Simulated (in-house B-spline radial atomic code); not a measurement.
Whole-atom quantities along the 58-electron series, configuration 1s2 2s2 2p6 3s2 3p6 3d10 4s2 4p6 4d10 4f5/2(6) 4f7/2(6). Breit and QED terms are first order and not part of the total energy; the density at the nucleus is averaged over the nuclear charge. Computed with an all-electron radial atomic-structure program (B-spline basis): Dirac-Hartree-Fock, jj configuration that fills j = l - 1/2 first, finite nuclei.

For ions that NIST doesn't list, the configuration is carried over from the isoelectronic series.

```json
{"ion": "Lr45+", "Z": "103", "E/Z² (Eh)": "-3.444", "Σ<r²> (bohr²)": "3.0024", "n(0)/Z³ (bohr⁻³)": "12.225", "Lamb diamagnetic shielding (ppm)": "16135.2", "repulsion over attraction": "0.093217", "Breit energy (eV)": "1489.51", "vacuum polarisation (eV)": "-436.02"}
{"ion": "Rf46+", "Z": "104", "E/Z² (Eh)": "?", "Σ<r²> (bohr²)": "?", "n(0)/Z³ (bohr⁻³)": "?", "Lamb diamagnetic shielding (ppm)": "?", "repulsion over attraction": "?", "Breit energy (eV)": "?", "vacuum polarisation (eV)": "?"}
{"ion": "Db47+", "Z": "105", "E/Z² (Eh)": "-3.4819", "Σ<r²> (bohr²)": "2.8276", "n(0)/Z³ (bohr⁻³)": "13.682", "Lamb diamagnetic shielding (ppm)": "16745.4", "repulsion over attraction": "0.090736", "Breit energy (eV)": "1601.64", "vacuum polarisation (eV)": "-496.19"}
{"ion": "Sg48+", "Z": "106", "E/Z² (Eh)": "-3.5012", "Σ<r²> (bohr²)": "2.7456", "n(0)/Z³ (bohr⁻³)": "14.489", "Lamb diamagnetic shielding (ppm)": "17062.2", "repulsion over attraction": "0.089502", "Breit energy (eV)": "1660.47", "vacuum polarisation (eV)": "-529.54"}
{"ion": "Bh49+", "Z": "107", "E/Z² (Eh)": "-3.5208", "Σ<r²> (bohr²)": "2.667", "n(0)/Z³ (bohr⁻³)": "15.354", "Lamb diamagnetic shielding (ppm)": "17387.4", "repulsion over attraction": "0.08827", "Breit energy (eV)": "1721.25", "vacuum polarisation (eV)": "-565.3"}
{"ion": "Hs50+", "Z": "108", "E/Z² (Eh)": "?", "Σ<r²> (bohr²)": "?", "n(0)/Z³ (bohr⁻³)": "?", "Lamb diamagnetic shielding (ppm)": "?", "repulsion over attraction": "?", "Breit energy (eV)": "?", "vacuum polarisation (eV)": "?"}
{"ion": "Mt51+", "Z": "109", "E/Z² (Eh)": "-3.5607", "Σ<r²> (bohr²)": "2.5191", "n(0)/Z³ (bohr⁻³)": "17.196", "Lamb diamagnetic shielding (ppm)": "18063.7", "repulsion over attraction": "0.085821", "Breit energy (eV)": "1848.85", "vacuum polarisation (eV)": "-644.41"}
{"ion": "Ds52+", "Z": "110", "E/Z² (Eh)": "-3.581", "Σ<r²> (bohr²)": "2.4494", "n(0)/Z³ (bohr⁻³)": "18.19", "Lamb diamagnetic shielding (ppm)": "18416.1", "repulsion over attraction": "0.084601", "Breit energy (eV)": "1915.85", "vacuum polarisation (eV)": "-688.2"}
{"ion": "Rg53+", "Z": "111", "E/Z² (Eh)": "-3.6017", "Σ<r²> (bohr²)": "2.3825", "n(0)/Z³ (bohr⁻³)": "19.346", "Lamb diamagnetic shielding (ppm)": "18780.2", "repulsion over attraction": "0.083377", "Breit energy (eV)": "1985.26", "vacuum polarisation (eV)": "-735.79"}
{"ion": "Cn54+", "Z": "112", "E/Z² (Eh)": "-3.6228", "Σ<r²> (bohr²)": "2.3181", "n(0)/Z³ (bohr⁻³)": "20.53", "Lamb diamagnetic shielding (ppm)": "19154.8", "repulsion over attraction": "0.082158", "Breit energy (eV)": "2057", "vacuum polarisation (eV)": "-786.6"}
{"ion": "Fl56+", "Z": "114", "E/Z² (Eh)": "?", "Σ<r²> (bohr²)": "?", "n(0)/Z³ (bohr⁻³)": "?", "Lamb diamagnetic shielding (ppm)": "?", "repulsion over attraction": "?", "Breit energy (eV)": "?", "vacuum polarisation (eV)": "?"}
{"ion": "Mc57+", "Z": "115", "E/Z² (Eh)": "-3.6882", "Σ<r²> (bohr²)": "2.1389", "n(0)/Z³ (bohr⁻³)": "24.733", "Lamb diamagnetic shielding (ppm)": "20354.1", "repulsion over attraction": "0.078496", "Breit energy (eV)": "2287.89", "vacuum polarisation (eV)": "-964.13"}
{"ion": "Lv58+", "Z": "116", "E/Z² (Eh)": "-3.7109", "Σ<r²> (bohr²)": "2.0835", "n(0)/Z³ (bohr⁻³)": "26.318", "Lamb diamagnetic shielding (ppm)": "20780.8", "repulsion over attraction": "0.077276", "Breit energy (eV)": "2370.44", "vacuum polarisation (eV)": "-1032.45"}
{"ion": "Ts59+", "Z": "117", "E/Z² (Eh)": "-3.734", "Σ<r²> (bohr²)": "2.03", "n(0)/Z³ (bohr⁻³)": "28.083", "Lamb diamagnetic shielding (ppm)": "21223.7", "repulsion over attraction": "0.076052", "Breit energy (eV)": "2456.12", "vacuum polarisation (eV)": "-1106.59"}
{"ion": "Og60+", "Z": "118", "E/Z² (Eh)": "-3.7577", "Σ<r²> (bohr²)": "1.9784", "n(0)/Z³ (bohr⁻³)": "29.989", "Lamb diamagnetic shielding (ppm)": "21683.1", "repulsion over attraction": "0.074826", "Breit energy (eV)": "2545.05", "vacuum polarisation (eV)": "-1186.66"}
```

Q: Fill in the row of Rf46+.

A: E/Z² (Eh): -3.4628; Σ<r²> (bohr²): 2.9131; n(0)/Z³ (bohr⁻³): 12.929; Lamb diamagnetic shielding (ppm): 16436.5; repulsion over attraction: 0.091974; Breit energy (eV): 1544.68; vacuum polarisation (eV): -465.07.

Q: Fill in the row of Hs50+.

A: E/Z² (Eh): -3.5406; Σ<r²> (bohr²): 2.5915; n(0)/Z³ (bohr⁻³): 16.312; Lamb diamagnetic shielding (ppm): 17721.9; repulsion over attraction: 0.087039; Breit energy (eV): 1784.07; vacuum polarisation (eV): -603.85.

Q: Fill in the row of Fl56+.

A: E/Z² (Eh): -3.666; Σ<r²> (bohr²): 2.1964; n(0)/Z³ (bohr⁻³): 23.189; Lamb diamagnetic shielding (ppm): 19940.4; repulsion over attraction: 0.079719; Breit energy (eV): 2208.15; vacuum polarisation (eV): -900.23.

Q: With what power of Z does the column «vacuum polarisation (eV)» change over this range?

A: A fit of the logarithm of its size against log Z from Z = 103 to 118 has slope 7.36.

Timing: 15 timed runs behind this took 0.53 to 0.9 s of wall time each (median 0.81 s), on one thread (processor not recorded).
